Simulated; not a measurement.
`[NH2][AlH][CH2][SiH2]Cl` + CH₃OH → `C[O][AlH][NH2]` + `C[SiH2]Cl`  (ligand exchange at the Al–C bond)

Program: an electronic-structure code. Geometries: PBE0-D4/def2-TZVP. ΔE: electronic, gas phase. CCSD(T)/CBS is the MP2 limit (def2-TZVPP, def2-QZVPP) plus CCSD(T) − MP2 in def2-TZVPP, frozen cores. This one scheme is used for every species. Functionals use def2-TZVPP. Each species was taken in one conformer, which may not be the lowest.

`[NH2][AlH][CH2][SiH2]Cl`:

Cartesian coordinates in Å:
```
N -1.626 1.011 1.063
Al -0.617 -0.412 1.311
C 0.469 -1.095 -0.169
Si 1.250 0.158 -1.272
Cl -0.220 1.280 -2.209
H -1.688 1.519 0.195
H -2.217 1.429 1.763
H -0.615 -1.098 2.739
H -0.157 -1.750 -0.789
H 1.264 -1.727 0.247
H 2.095 1.111 -0.508
H 2.062 -0.426 -2.370
```

CH₃OH:

```xyz
6

C    -0.098    0.131   -0.316
O     0.518    0.125    0.951
H     0.102    1.105   -0.764
H    -1.185    0.002   -0.253
H     0.309   -0.640   -0.983
H     0.354   -0.724    1.366
```

`C[O][AlH][NH2]`:

Z-matrix (Å, degrees):
```
C
O 1 1.395
H 1 1.096 2 110.3
H 1 1.098 2 112.7 3 120.6
H 1 1.096 2 110.3 3 -118.9
Al 2 1.687 1 134.7 3 -120.0
N 6 1.761 2 117.3 1 179.8
H 6 1.579 2 121.5 1 -0.3
H 7 1.007 6 125.2 2 -0.0
H 7 1.006 6 124.2 2 179.9
```

`C[SiH2]Cl`:

Z-matrix (Å, degrees):
```
C
Si 1 1.857
H 1 1.092 2 110.8
H 1 1.094 2 110.0 3 119.8
H 1 1.092 2 110.8 3 -120.4
Cl 2 2.062 1 109.6 3 60.1
H 2 1.483 1 111.6 3 178.7
H 2 1.483 1 111.5 3 -58.5
```

```tsv
level	ΔE (kJ/mol)
PBE0-D4	-107.4
ωB97M-V	-114.0
PBE	-110.8
MP2/def2-TZVPP	-116.8
CCSD/def2-TZVPP	-118.7
CCSD(T)/def2-TZVPP	-115.3
SCS-MP2/def2-QZVPP	-121.0
HF/CBS(def2)	-137.5
```

(1) What does CCSD(T)/CBS give? (Estimate.)

Largest T1 diagnostic among the species: 0.011.

Results:

(1) The calculation gave: -113.8 kJ/mol. The listed levels differ from it by 6.4, -0.2, 3.0, -3.0, -4.9, -1.5, -7.2, -23.7 kJ/mol.

The D4 term adds +8.5 kJ/mol with B3LYP and +4.9 kJ/mol with PBE0; it sums over pairs of atoms, weighted by their polarisabilities, and B3LYP, whose exchange is more repulsive, gets the larger term. In def2-TZVPP, CCSD(T) changes the Hartree–Fock value by +20.6 kJ/mol (the triples alone add +3.4 kJ/mol) and MP2 changes it by +19.1 kJ/mol.

B3LYP here is the variant with VWN-RPA as its local correlation; programs differ in this.

CCSD(T)/CBS has its own doubt, a few kJ/mol and more with outer-core shells, so smaller differences from it don't rank the levels.

Wall times of runs on species here (6 to 12 atoms): PBE0-D4/def2-TZVPP single point (4 runs), 1.2 to 5.5 s each on 2 to 4 threads; B97M-V/def2-TZVPP single point (3 runs), 4.3 to 17 s each on 2 threads; MP2/def2-QZVPP single point (2 runs), 19 to 23 s each on 2 to 4 threads; CCSD(T)/def2-TZVPP single point (4 runs), 6.5 s to 2 min each on 2 to 4 threads, plus one NVIDIA H100 GPU for one of the runs; PBE0-D4/def2-TZVP vibrational analysis (2 runs), 29 to 74 s each on 2 threads; CCSD(T)/def2-QZVPP single point (2 runs), 30 to 87 s each on 2 threads, plus one NVIDIA H100 GPU for one of the runs. The processor was Intel Xeon Platinum 8488C (where recorded). Some hosts and some GPUs were shared, so the times are rough. The program was a development build.
